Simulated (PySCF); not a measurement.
This PySCF input asks for the NMR shieldings of SMILES C[O][Ti]([N](C)C)([N](C)C)[N](C)C, C7H21N3OTi; the geometry comes from PBE0-D3(BJ)/def2-SVP.

```python
import basis_set_exchange as bse
import numpy as np
from pyscf import gto, dft
from pyscf.prop import nmr

atoms = """
Ti   -0.069593    0.035895    0.307945
O    -0.114271    0.329778    2.080702
C     0.265972    0.573298    3.381744
H     1.053664   -0.127619    3.716794
H    -0.590463    0.468385    4.073605
H     0.661814    1.599548    3.504727
N     1.662090   -0.363672   -0.330105
C     2.695649    0.553382    0.071242
C     2.124862   -1.469668   -1.116912
H     3.473430    0.069825    0.696905
H     2.271962    1.383651    0.662618
H     3.209995    1.005361   -0.801307
H     1.279620   -2.113004   -1.399934
H     2.625623   -1.131925   -2.047489
H     2.861054   -2.094885   -0.570112
N    -0.670177    1.548978   -0.656701
C    -0.166308    2.039669   -1.908112
C    -1.739516    2.339210   -0.106620
H    -0.947923    2.043334   -2.695926
H     0.663119    1.409598   -2.260964
H     0.206022    3.082017   -1.826315
H    -2.040656    1.952738    0.880211
H    -1.444509    3.400004    0.029060
H    -2.638339    2.334173   -0.756858
N    -1.152109   -1.427897   -0.191916
C    -2.050722   -1.516664   -1.307878
C    -1.164893   -2.582754    0.666073
H    -1.791219   -2.361133   -1.978726
H    -2.019118   -0.589805   -1.898387
H    -3.100119   -1.676966   -0.984813
H    -0.483941   -2.440537    1.521069
H    -2.174197   -2.785148    1.078995
H    -0.841122   -3.498967    0.131658
"""
names = {"Ti": "pcSseg-2", "O": "pcSseg-1", "C": "pcSseg-1", "H": "pcSseg-1", "N": "pcSseg-1"}
basis = {el: gto.basis.parse(bse.get_basis(n, elements=[el], fmt="nwchem")) for el, n in names.items()}
mol = gto.M(atom=atoms, basis=basis, charge=0, verbose=0)
mf = dft.RKS(mol, xc="PBE0")
mf.grids.level = 2
mf.grids.alignment = dft.numint.BLKSIZE   # the property module wants whole blocks of grid points
mf.conv_tol = 1e-9
mf.kernel()

calc = nmr.RKS(mf)   # GIAO
C = mf.mo_coeff
Co = C[:, mf.mo_occ > 0]
resp = mf.gen_response(singlet=True, hermi=2)
def vind(x):   # induced exchange potential for any number of trial vectors
    d = np.einsum("pi,xij,qj->xpq", C, 2 * x.reshape(-1, C.shape[1], Co.shape[1]), Co, optimize=True)
    return np.einsum("xpq,pi,qj->xij", resp(d - d.transpose(0, 2, 1)), C, Co, optimize=True).ravel()
mo1, _ = nmr.rhf.solve_mo1(calc, with_cphf=vind)
sigma = calc.kernel(mo1)
for i, s in enumerate(sigma):   # ppm
    print("%2d %-2s %9.2f" % (i, mol.atom_pure_symbol(i), np.trace(s) / 3))
```

Problem. What does it print?

Solution. 
```
 0 Ti   -456.28
 1 O      91.73
 2 C     122.58
 3 H      27.05
 4 H      27.38
 5 H      27.07
 6 N      26.89
 7 C     144.29
 8 C     136.67
 9 H      28.79
10 H      27.71
11 H      28.87
12 H      27.26
13 H      28.74
14 H      28.65
15 N      26.79
16 C     137.82
17 C     140.79
18 H      28.72
19 H      27.25
20 H      28.67
21 H      27.46
22 H      28.83
23 H      28.82
24 N      20.32
25 C     137.66
26 C     141.70
27 H      28.70
28 H      27.23
29 H      28.70
30 H      27.55
31 H      28.78
32 H      28.83
```

These numbers come from an equivalent density-fitted implementation of the same equations, which agrees with the script to about 0.01 ppm for H and up to a few tenths of a ppm for heavy atoms, so last digits may differ.

Size and cost of the density-fitted run: 365 basis functions; peak memory 2.9 GiB.

Timing: the PBE0/pcSseg-1 Ti:pcSseg-2 NMR shielding run behind this (33 atoms in its input) took 4.2 min on 2 threads of Intel Xeon Platinum 8259CL. The host was shared, so the time is rough.
